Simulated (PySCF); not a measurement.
An excited-state job on `[Cl+]1[Al-]([C]#C)([Cl+][AlH2-]1)[Br]`.

Method: TDDFT wB97X-D/def2-SVPD, vertical, gas phase, core orbitals frozen in the response (PySCF 2.14.0, density-fitted response routines). Geometry: GFN2-xTB. The input is one job of a driver script: a line of settings, then coordinates in Å.

Command:
```bash
OMP_NUM_THREADS=1 python probes_run.py task.json out
```

Input:
```
{"job": {"kind": "uv", "xc": "wB97X-D", "basis": "def2-SVPD", "nstates": 8, "ntriplets": 3}, "charge": 0, "multiplicity": 1}
C      2.811505    -0.601952    -1.047026
C      1.903177    -0.399761    -0.273934
Al     0.512222    -0.088996     1.030116
Br     0.875384     0.130907     3.237119
Cl    -1.100915    -1.537072     0.573745
Al    -2.217580     0.047854    -0.426423
Cl    -0.753928     1.535117     0.209974
H      3.593193    -0.776047    -1.733280
H     -2.090296    -0.147402    -1.948773
H     -3.523879     0.283481     0.355955
```

Output:
```
coarse grid: 50448 points
cycle   1  E = -4056.7543087880  dE = -2.699e-01  |g| = 4.343e-01  |ddm| = 7.149e+00
cycle   2  E = -4056.7952266508  dE = -4.092e-02  |g| = 2.799e-01  |ddm| = 2.327e+00
cycle   3  E = -4056.8173907061  dE = -2.216e-02  |g| = 4.577e-02  |ddm| = 7.980e-01
cycle   4  E = -4056.8178454326  dE = -4.547e-04  |g| = 2.727e-02  |ddm| = 1.805e-01
cycle   5  E = -4056.8180098411  dE = -1.644e-04  |g| = 1.035e-02  |ddm| = 7.098e-02
cycle   6  E = -4056.8180380471  dE = -2.821e-05  |g| = 1.571e-03  |ddm| = 2.518e-02
cycle   7  E = -4056.8180388370  dE = -7.899e-07  |g| = 3.722e-04  |ddm| = 6.349e-03
final grid: 98880 points
cycle   8  E = -4056.8176714791  dE = -2.024e-06  |g| = 1.100e-03  |ddm| = 3.609e-02
cycle   9  E = -4056.8176716609  dE = -1.818e-07  |g| = 6.958e-04  |ddm| = 4.469e-03
cycle  10  E = -4056.8176717447  dE = -8.385e-08  |g| = 1.202e-04  |ddm| = 1.093e-03
cycle  11  E = -4056.8176717475  dE = -2.818e-09  |g| = 8.493e-05  |ddm| = 4.387e-04
cycle  12  E = -4056.8176717497  dE = -2.114e-09  |g| = 1.886e-05  |ddm| = 1.699e-04
cycle  13  E = -4056.8176717497  dE = -7.822e-11  |g| = 3.548e-06  |ddm| = 3.854e-05
converged SCF energy = -4056.8176717497

Static polarisability (au): isotropic 113.704, principal 96.073 120.221 124.817

Singlet excitations
state   eV       nm        f      main configurations
  1   5.8904    210.5   0.00001   H->L 0.45, H->L+4 0.19
  2   6.1470    201.7   0.00063   H-1->L 0.36, H->L+1 0.17, H-1->L+4 0.14
  3   6.1861    200.4   0.00000   H-1->L+1 0.36, H-1->L+2 0.29, H->L 0.10
  4   6.8486    181.0   0.00003   H-2->L 0.65, H-2->L+4 0.17, H->L 0.08
  5   7.2675    170.6   0.08718   H-3->L+1 0.56, H->L+1 0.26
  6   7.3440    168.8   0.03762   H-4->L+1 0.73
  7   7.3694    168.2   0.00034   H-3->L 0.72, H->L 0.09
  8   7.5964    163.2   0.02684   H-4->L 0.67

Triplet excitations (Tamm-Dancoff, eV): 4.9790 5.4517 5.4668
```

The SCF starts on a coarse grid where the log names one; the energy can jump when the final grid takes over, and dE then counts from the start density on the new grid. H and L stand for HOMO and LUMO; the number after each pair is its weight.

Task: How does the lowest singlet excitation compare with the HOMO–LUMO gap?

Result: HOMO -10.26 eV and LUMO 0.69 eV give a gap of 10.95 eV; S1 at 5.89 eV lies 5.06 eV below it.

Task: Give the mean polarisability as a volume in Å³, and the ratio of the largest to the smallest principal value.

Result: 113.704 au × 0.148185 = 16.85 Å³; 124.817/96.073 = 1.30.

Summary of the converged run: HOMO -10.26 eV, LUMO 0.69 eV; lowest singlet 5.89 eV; lowest triplet 4.98 eV (Tamm–Dancoff); mean polarisability 113.7 au.

 Relativistic effects, spin–orbit coupling among them, are left out although an element past zinc is present.

Hardware: an Arm Neoverse N1 with one thread, shared host with 64 logical CPUs at a one-minute load of 62. Cost: 1.7 min (with the writing of density and orbital grids), 0.92 GiB resident at most.

One conformer stands for the species.
Labels such as C1 count atoms from 1, the log's own numbers from 0.

Note: wB97X-D ran without an empirical dispersion term, which enters the total energy and its gradient alone.
